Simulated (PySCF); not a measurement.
Members of one series of related molecules.

All values: PBE0/pcSseg-1 (PySCF) at GFN2-xTB geometries, gas phase, one conformer each.

Task: Rank by the lowest Hirshfeld charge on any atom, lowest value first.
A. `C/N=C\C1SCCCS1`
B. `N#CCC1SCCCS1`
C. `C1CCSC(CC=C)S1`
D. `FC(F)OC1SCCCS1`

Result: B (-0.223 e), A (-0.149 e), D (-0.132 e), C (-0.106 e).

All values together:

```csv
SMILES,formula,μ (D),HOMO (eV),LUMO (eV),lowest IAO charge (e),highest IAO charge (e),lowest Hirshfeld charge (e),highest Hirshfeld charge (e)
C/N=C\C1SCCCS1,C6H11NS2,1.79,-6.35,-0.54,-0.339 (C),+0.183 (H),-0.149 (N),+0.052 (H)
N#CCC1SCCCS1,C6H9NS2,4.72,-6.57,-0.18,-0.337 (C),+0.191 (H),-0.223 (N),+0.081 (C)
FC(F)OC1SCCCS1,C5H8F2OS2,4.69,-6.60,-0.01,-0.346 (O),+0.609 (C),-0.132 (O),+0.201 (C)
C=CCC1SCCCS1,C7H12S2,2.33,-6.20,0.15,-0.339 (C),+0.177 (H),-0.106 (C),+0.051 (H)
```

Conformers: `[CH3:1]/[N:2]=[CH:3]\[CH:4]1[S:5][CH2:6][CH2:7][CH2:8][S:9]1` with N2–C3–C4–S5 -70°, C3–C4–S5–C6 -66°, C4–S5–C6–C7 -63°, S5–C6–C7–C8 70°, C6–C7–C8–S9 -68°; `[N:1]#[C:2][CH2:3][CH:4]1[S:5][CH2:6][CH2:7][CH2:8][S:9]1` with C2–C3–C4–S5 167°, C3–C4–S5–C6 -174°, C4–S5–C6–C7 -62°, S5–C6–C7–C8 69°, C6–C7–C8–S9 -69°; `[F:1][CH:2]([F:3])[O:4][CH:5]1[S:6][CH2:7][CH2:8][CH2:9][S:10]1` with F1–C2–O4–C5 -67°, C2–O4–C5–S6 -65°, O4–C5–S6–C7 175°, C5–S6–C7–C8 63°, S6–C7–C8–C9 -69°, C7–C8–C9–S10 68°; `[CH2:1]=[CH:2][CH2:3][CH:4]1[S:5][CH2:6][CH2:7][CH2:8][S:9]1` with C1–C2–C3–C4 120°, C2–C3–C4–S5 63°, C3–C4–S5–C6 70°, C4–S5–C6–C7 60°, S5–C6–C7–C8 -69°, C6–C7–C8–S9 69°.

Cost: 4 timed runs behind this (PBE0/pcSseg-1 NMR shielding; inputs of 18 to 21 atoms) took 39 s to 1.7 min of wall time each, on one thread of AMD EPYC or Arm Neoverse V1 (where recorded). Some hosts were shared, so the times are rough.
